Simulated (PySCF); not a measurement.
Telling isomers of C₄H₄F₅N apart by NMR

[PySCF 2.14: shielding tensors at PBE0/pcSseg-1 (GIAO); geometry: GFN2-xTB; rapidly exchanging positions averaged; in vacuum; non-relativistic Hamiltonian; one computed conformer]

Referencing at the same level of theory: $^{1}$H (31.72 ppm) and $^{13}$C (186.93 ppm) vs TMS. Splittings of carbon signals by F and P are missing where no couplings were computed. Where no couplings were computed, multiplicities follow the n + 1 count of equivalent neighbours, and m marks all less simple cases (inequivalent or close neighbours, rings, F or P nearby). Shifts are as computed. Against solution values, carbons near 30 ppm lie about +3 ppm off and those near 130 ppm about +5 ppm. Of 1211 compounds with measured shifts, 218 miss one by over three times the rms of a fit or turn the order of signals round; such compounds aren't used in these exercises. OH and NH positions are gas-phase values without hydrogen bonding to other molecules.

(1) Tabulate the signals of `FC(F)(F)C(F)(F)[C@H]1CN1`, `[H]/N=C/CC(F)(F)C(F)(F)F` and their relative energies.

(2) What is the quickest way to tell FC(F)(F)C(F)(F)[C@H]1CN1 from [H]/N=C/CC(F)(F)C(F)(F)F?

## Answers

(1) 
| SMILES | carbon types | δC | δH | E rel. (kcal/mol) |
| --- | --- | --- | --- | --- |
| FC(F)(F)C(F)(F)[C@H]1CN1 | 2×C 1×CH 1×CH2 | 129.1, 121.7, 30.1, 20.7 | 2.32 (m, 1H), 2.19 (m, 1H), 1.76 (m, 1H), 0.67 (br s, 1H) | 12.6 |
| [H]/N=C/CC(F)(F)C(F)(F)F | 2×C 1×CH 1×CH2 | 168.9, 128.6, 123.2, 49.1 | 11.46 (br s, 1H), 8.34 (m, 1H), 3.25 (m, 2H) | 0.0 |

Energies are electronic energies at PBE0/pcSseg-1 on these geometries, without zero-point or thermal terms, each for the one conformer computed, which needn't be the lowest.

(2) Both give the same number of carbon signals, with the same numbers of each carbon type, so the positions decide. The first has an aziridine ring carbon (CH) at 30.1 ppm, the second a C=N carbon (CH) at 168.9 ppm. Their most deshielded carbons lie at 129.1 and 168.9 ppm. In the proton spectra the most deshielded non-exchanging signals are 2.32 (m, 1H) and 8.34 (m, 1H).

Cost: of two timed runs behind this (PBE0/pcSseg-1 NMR shielding; inputs of 14 atoms), the shorter took 27 s of wall time and the longer 34 s, on one thread of Intel Xeon Platinum 8488C (where recorded). Some hosts were shared, so the times are rough.
